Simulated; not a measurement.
The numbers below are computed, except where a source is named.
Species: the cobalt ion Co3+. Configuration: [Ar] 3d6. Code: a radial shooting solver on a logarithmic mesh with Libxc functionals. Model: scalar-relativistic Kohn-Sham, HCTH/407, spin-unpolarised, spherical densities, point nucleus.

Unscreened Slater integrals over Kohn-Sham orbitals (hartree). Empty in this configuration: 4s.

integral      value
F0(3d,3d)   0.99112
F2(3d,3d)   0.46306
F4(3d,3d)   0.28898
F0(3d,3p)    1.0506
F2(3d,3p)   0.50015
G1(3d,3p)   0.61809
G3(3d,3p)   0.37640
F0(3d,3s)    1.0716
G2(3d,3s)   0.47095
F0(3d,2p)    1.3744
F2(3d,2p)   0.26703
G1(3d,2p)   0.19898
G3(3d,2p)   0.11301
F0(3d,4s)   0.51022
G2(3d,4s)  0.060326
F0(3p,3p)    1.1253
F2(3p,3p)   0.56422
F0(3p,3s)    1.1486
G1(3p,3s)   0.76196
F0(3p,2p)    1.5283
F2(3p,2p)   0.30490
G0(3p,2p)   0.11815
G2(3p,2p)   0.12409
F0(3p,4s)   0.51921
G1(3p,4s)  0.037178
F0(3s,3s)    1.1740
F0(3s,2p)    1.5621
G1(3s,2p)   0.12818
F0(3s,4s)   0.52152
G0(3s,4s)  0.026877
F0(2p,2p)    4.0643
F2(2p,2p)    1.9152
F0(2p,4s)   0.56322
G1(2p,4s)  0.014394
F0(4s,4s)   0.40939

Derived for the open shells (J is the average intra-shell exchange parameter used in DFT+U). 3d: Racah B = F2/49 - 5 F4/441 = 0.006174 hartree, C = 35 F4/441 = 0.02294 hartree, C/B = 3.71, F4/F2 = 0.624, J = (F2 + F4)/14 = 0.05372 hartree.

Run time: the run behind this took 0.11 s (wall time) on one thread (processor not recorded).
